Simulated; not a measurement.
`C[N](C)[Sn][N](C)C` + `[F][Zn][Br]` → `C[N](C)[Sn][F]` + `C[N](C)[Zn][Br]`  (redistribution)

Computed with an electronic-structure code on PBE0-D4/def2-TZVP structures; ΔE is electronic, products minus reactants. CCSD(T)/CBS adds triple-zeta CCSD(T) − MP2 to the extrapolated MP2 energy (def2 sets, frozen cores). Functionals use def2-TZVPP. HSE06 is defined as in plane-wave codes. Elements past krypton have def2 core potentials. For Br, Sn outer-core shells are correlated without core-valence functions, which leaves a few kJ/mol of doubt a bond. Scalar relativity is left out up to krypton. One conformer a species, not always the lowest.

```tsv
level	ΔE (kJ/mol)
revPBE-D4	-28.6
revPBE	-44.8
HSE06	-38.9
RPA@PBE/def2-TZVPP	-27.6
```

(1) What does CCSD(T)/CBS give? (An estimate is asked.)

Largest T1 diagnostic among the species: 0.017.

Results:

(1) The calculation gave: -24.2 kJ/mol. The listed levels differ from it by -4.4, -20.6, -14.7, -3.4 kJ/mol.

Leaving LDA and LC-ωPBE aside and taking each functional with its dispersion term where it has one, the values, not all of them listed here, spread over 9.6 kJ/mol, from B2PLYP to revPBE-D4. LDA lies +3.3 kJ/mol from PBE without D4. From BLYP to BHLYP (50 % exact exchange), in def2-TZVPP and without D4, ΔE moves by +7.1 kJ/mol.

Wall times of runs on species here: CCSD(T)/def2-TZVPP single point (2 runs), 25 s to 6.3 min each. They ran on 2 to 4 threads of AMD EPYC 7R13 or Arm Neoverse V1, plus one NVIDIA H100 GPU for one of the runs. Shared hosts and GPUs; development build.
